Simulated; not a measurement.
CH₆CuNS⁻, that is Cu(NH3)(SMe) with one electron more. The state is a doublet with charge -1. Geometry PBE0-D4/def2-SVP, that of the neutral singlet; atoms count from 1.

```xyz
10

Cu   -0.714   -0.485    0.004
N    -1.826   -0.440    1.620
H    -2.200    0.490    1.810
H    -1.313   -0.729    2.454
H    -2.628   -1.068    1.537
S     0.432   -0.596   -1.795
C     1.829    0.529   -1.447
H     1.502    1.564   -1.266
H     2.485    0.537   -2.331
H     2.433    0.198   -0.588
```

The highest occupied level of the charge -1 doublet lies above zero (up to 1.29 eV). Energy differences put its binding near zero (-0.06 eV; vertical, to the charge 0 singlet, at PBE0-D4/def2-TZVPD), which leaves it undecided.

Estimate the Mulliken populations from the PBE0/def2-TZVPD orbitals of the program.


```json
{"atom": "Cu1", "charge (e)": "-1.57", "spin (α − β)": "1.27", "d electrons": "9.81"}
{"atom": "N2", "charge (e)": "-0.18", "spin (α − β)": "-0.17", "d electrons": "–"}
{"atom": "H3", "charge (e)": "0.40", "spin (α − β)": "-0.11", "d electrons": "–"}
{"atom": "H4", "charge (e)": "0.40", "spin (α − β)": "-0.11", "d electrons": "–"}
{"atom": "H5", "charge (e)": "0.37", "spin (α − β)": "-0.10", "d electrons": "–"}
{"atom": "S6", "charge (e)": "-0.44", "spin (α − β)": "0.16", "d electrons": "–"}
{"atom": "C7", "charge (e)": "-0.54", "spin (α − β)": "0.14", "d electrons": "–"}
{"atom": "H8", "charge (e)": "0.20", "spin (α − β)": "-0.04", "d electrons": "–"}
{"atom": "H9", "charge (e)": "0.16", "spin (α − β)": "0.00", "d electrons": "–"}
{"atom": "H10", "charge (e)": "0.20", "spin (α − β)": "-0.04", "d electrons": "–"}
```
Mulliken values and Mayer orders depend strongly on the basis. With diffuse functions, as here, like atoms can get unlike values, and bond orders can come out too low or too high.

Where does the spin sit?

Summed by element: Cu 1.27, N -0.17, H -0.40, S 0.16, C 0.14, of 1 unpaired in all. Largest on single atoms: Cu1 1.27, N2 -0.17, S6 0.16.

And the Mayer bond orders between bonded heavy atoms (over 0.3)?

Cu1–S6 1.29 (2.14 Å); S6–C7 0.83 (1.83 Å). Values over 0.3 also appear between atoms too far apart for a bond (Cu1–C7 0.34 at 3.10 Å); they arise where an orbital or an unpaired electron spreads over both atoms.
